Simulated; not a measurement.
Reactions of CH4FIOSi, SMILES `FC(I)O[SiH3]`.

Isolated molecules relaxed with PBE0-D4/def2-TZVP; ΔE leaves out vibrations. CCSD(T)/CBS is the MP2 limit (def2-TZVPP, def2-QZVPP) plus CCSD(T) − MP2 in def2-TZVPP, frozen cores. This one scheme is used for every species, atoms too. Open shells (•) are unrestricted, without spin–orbit coupling. Spin–orbit coupling would lower the free atoms: a little for C, F, O, Si; strongly for I. def2 core potentials past Kr. Bonds to I are less sure, by a few kJ/mol each and by 10 to 20 or more in all where they break to atoms, as the def2 sets lack core-valence functions. One conformer a species, not always the lowest.

(1) Order these by ΔE at CCSD(T)/CBS, lowest first. (An estimate is asked.)
A. `FC(I)O[SiH3]` → C• + F• + 4 H• + I• + O• + Si•
B. `FC(I)O[SiH3]` + NH₃ → `NC(F)O[SiH3]` + HI
C. `FC(I)O[SiH3]` + H₂ → `[SiH3]OCI` + H–F
D. `FC(I)O[SiH3]` → `F[SiH2]OCI`
E. `FC(I)O[SiH3]` + H–F → `FC(F)I` + `O[SiH3]`

Largest T1 diagnostic: 0.012, for Si•.

Answers

(1) D (-2.20 eV), C (-0.85 eV), B (-0.23 eV), E (+0.19 eV), A (+31.12 eV).

Wall times of runs on species here (2 to 11 atoms): PBE0-D4/def2-TZVPP single point (10 runs), 0.05 to 3.6 s each; CCSD(T)/def2-TZVPP single point (10 runs), 0.1 s to 4.8 min each. They ran on 2 to 4 threads of various AMD EPYC, Arm Neoverse and Intel Xeon processors (where recorded). Some hosts were shared, and the program was a development build.
